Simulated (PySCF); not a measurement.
## Structure elucidation problem

The spectra below were simulated for a compound C7H14SSi.

¹H NMR (400 MHz, computed): δ 4.60 (s, 3H), 2.97 (m, 1H), 2.22 (m, 2H), 2.13 (m, 2H), 2.11 (m, 1H), 1.77 (m, 1H), 1.63 (m, 2H), 1.61 (m, 1H), 1.08 (m, 1H).

¹³C{¹H} NMR (computed): δ 42.2 (CH2, 2C), 41.4 (CH2), 39.8 (CH), 36.0 (CH, 2C), 28.1 (CH2).

PySCF 2.14 calculation with geometry from PBE0-D3(BJ)/def2-SVP and σ from GIAO-PBE0/pcSseg-1; fast rotation and ring inversion assumed for equivalent nuclei, non-relativistic, no solvent model, one computed conformer.

Scale: ¹H, ¹³C vs TMS (reference shieldings calculated alike).

Question: Which candidate is it?
A. C#C[SiH2]SCC(C)(C)C
B. [SiH3]S[C@@H]1CC[C@H]2C[C@@H]1C2
C. [SiH3]S[C@@H]1C[C@H]2CCC[C@H]21
D. [SiH3]S[C@H]1C[C@H]2C[C@H](C2)C1
E. [SiH3]S[C@@H]1CC12CCCC2

Answer: D. 

Rings plus π bonds: 2. 5 carbon signals for 7 carbons: some carbons are equivalent by symmetry or fast rotation. Carbon types of the structure: 3 × CH, 4 × CH2, leaving 3 H on heteroatoms. δC 42.2, 41.4, 28.1: sp3 CH2 in a ring; aliphatic region, no heteroatom directly attached. δC 39.8: sp3 CH bonded to S. δC 36.0: sp3 CH in a ring; aliphatic region, no heteroatom directly attached. δH 4.60: hydrogen on a silicon bonded to S. δH 2.22, 2.11, 1.77, 1.63, 1.61, 1.08: hydrogen on an sp3 CH2 in a ring.

The others: [SiH3]S[C@@H]1CC[C@H]2C[C@@H]1C2 would give 7 carbon signals, not 5; C#C[SiH2]SCC(C)(C)C would give 4 signals for carbon-bound and other non-exchanging H, not 9; [SiH3]S[C@@H]1CC12CCCC2 would give 7 carbon signals, not 5; [SiH3]S[C@@H]1C[C@H]2CCC[C@H]21 would give 7 carbon signals, not 5.

Shifts are as computed. Against solution values, carbons near 30 ppm lie about +2 ppm off and those near 130 ppm about +5 ppm. Of 1313 compounds with measured shifts, 239 miss one by over three times the rms of a fit or turn the order of signals round; such compounds aren't used in these exercises. Multiplicities follow the n + 1 count of equivalent neighbours, as no J values were calculated; m marks all less simple cases, F and P coupling included.

Run times: 5 timed runs behind this (PBE0/pcSseg-1 NMR shielding; inputs of 23 atoms) took 44 s to 1.8 min of wall time each (median 51 s), on one thread of various Arm Neoverse processors. The hosts were shared with other jobs, which can slow a run.
